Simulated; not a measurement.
Reactions of ClH2O2Y, SMILES `[OH][Y]([OH])[Cl]`.

Calculated with an electronic-structure code (gas phase, PBE0-D4/def2-TZVP geometries, no zero-point term in ΔE). CCSD(T)/CBS is the MP2 limit (def2-TZVPP, def2-QZVPP) plus CCSD(T) − MP2 in def2-TZVPP, frozen cores. This one scheme is used for every species. Functionals use def2-TZVPP. B3LYP here is the variant with VWN-RPA as its local correlation; programs differ in this. def2 core potentials past Kr. For In, Mg, Y, Zr outer-core shells are correlated without core-valence functions, which leaves a few kJ/mol of doubt a bond. One conformer a species, not always the lowest.

```json
{"reaction": "`[OH][Y]([OH])[Cl]` + `[F][Mg][F]` → `[OH][Y]([OH])[F]` + `[F][Mg][Cl]`", "CCSD(T)/CBS(def2) (kJ/mol)": "?"}
{"reaction": "`[OH][Y]([OH])[Cl]` + `[OH][Al-]1([F])[O]C(C(F)(F)F)=CC(C(F)(F)F)=[O+]1` → `[OH][Y]([F])[Cl]` + `[OH][Al-]1([OH])[O]C(C(F)(F)F)=CC(C(F)(F)F)=[O+]1`", "CCSD(T)/CBS(def2) (kJ/mol)": "7"}
{"reaction": "`[OH][Y]([OH])[Cl]` + NH₃ → `[NH2][Y]([OH])[OH]` + HCl", "CCSD(T)/CBS(def2) (kJ/mol)": "143"}
{"reaction": "`[OH][Y]([OH])[Cl]` + `[NH2][InH][Cl]` → `[OH][Y]([Cl])[Cl]` + `[NH2][InH][OH]`", "CCSD(T)/CBS(def2) (kJ/mol)": "?"}
{"reaction": "`[OH][Y]([OH])[Cl]` + `C#[C][Zr]([F])([Cl])[Cl]` → `[OH][Y]([Cl])[Cl]` + `C#[C][Zr]([OH])([F])[Cl]`", "CCSD(T)/CBS(def2) (kJ/mol)": "-34"}
{"reaction": "`[OH][Y]([OH])[Cl]` + H₂O → `[OH][Y]([OH])[OH]` + HCl", "CCSD(T)/CBS(def2) (kJ/mol)": "69"}
```

Problem. Fill in the missing values. (An estimate is asked.)

Solution. Computed: `[OH][Y]([OH])[Cl]` + `[F][Mg][F]` → `[OH][Y]([OH])[F]` + `[F][Mg][Cl]`: -11.2 kJ/mol; `[OH][Y]([OH])[Cl]` + `[NH2][InH][Cl]` → `[OH][Y]([Cl])[Cl]` + `[NH2][InH][OH]`: +37.2 kJ/mol.

Largest T1 diagnostic: 0.017, for `C#[C][Zr]([OH])([F])[Cl]`.

Wall-clock times of runs on species here (2 to 19 atoms): PBE0-D4/def2-TZVPP single point (17 runs), 0.2 to 4.5 s each on 2 to 11 threads, plus one NVIDIA H100 GPU for 2 of the runs; CCSD(T)/def2-TZVPP single point (17 runs), 0.25 s to 5.8 min each on 2 to 11 threads, plus one NVIDIA H100 GPU for 3 of the runs. They ran on AMD EPYC 7R13 or Arm Neoverse V1 (where recorded). Some hosts and some GPUs were shared with other jobs. The program was a development build.
